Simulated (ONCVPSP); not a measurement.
Plane-wave convergence, ONCV potential for actinium

```json
{"Element": "Ac", "Generator": "ONCVPSP 4.0.1", "Type": "optimised norm-conserving Vanderbilt (ONCV)", "Functional": "PBE", "Relativity": "scalar-relativistic", "Frozen core": "[Xe] 4f14 5d10", "Valence charge": "11", "Reference configuration": "6s2 6p6 6d1 7s2", "Partial waves": "6s+7s: rc 3.05 bohr, ncon 4, nbas 8, qcut 3 1/bohr, 2 projectors; 6p: rc 2.85 bohr, ncon 4, nbas 7, qcut 5.7 1/bohr, 2 projectors, debl 1.5 Ha; 6d: rc 3.00 bohr, ncon 4, nbas 8, qcut 2.7 1/bohr, 2 projectors, debl 3.2 Ha; f scattering state at 0.3 Ha: rc 3.05 bohr, ncon 3, nbas 7, qcut 4.2 1/bohr, 2 projectors, debl 0.5 Ha", "Local potential": "polynomial inside 2.15 bohr (lpopt 5, dvloc0 6 Ha)", "Core correction": "polynomial model core, fcfact 0.55"}
```

In the f channel the program set the typed energies aside and used 0.001, 0.501 Ha.

Problem. For each optimised wave give the share of its norm inside rc, the residual kinetic energy above qcut (Ha) and the cutoffs (Ha) for errors of 10, 1, 0.1 and 0.01 mHa per electron.

Solution.

| wave | norm inside rc | residual KE | 10 mHa | 1 mHa | 0.1 mHa | 0.01 mHa |
| --- | --- | --- | --- | --- | --- | --- |
| 6s | 0.990 | 2.3e-05 | 2.0 | 2.6 | 3.5 | 12.3 |
| 7s | 0.174 | 2.6e-04 | 1.6 | 2.7 | 8.8 | 23.7 |
| 6p | 0.902 | 4.6e-08 | 3.1 | 8.2 | 10.6 | 12.4 |
| p projector 2 | 0.157 | 1.2e-07 | 3.9 | 9.2 | 11.6 | 13.4 |
| 6d | 0.423 | 1.1e-03 | 2.6 | 3.8 | 7.5 | 22.2 |
| d projector 2 | 0.213 | 6.5e-01 | 5.8 | 8.3 | 15.7 | 26.2 |
| f projector 1 | 0.808 | 1.5e-03 | 7.5 | 10.6 | 74.0 | not reached |
| f projector 2 | 0.227 | 5.6e-03 | 8.5 | 14.7 | 30.2 | 48.4 |

The occupied waves need 8.2 Ha and 11 Ha for 1 and 0.1 mHa. 1 of 4 tests not solved or not reliable.

Run time: the ONCVPSP run behind this needed 6.9 s on one thread (processor not recorded).
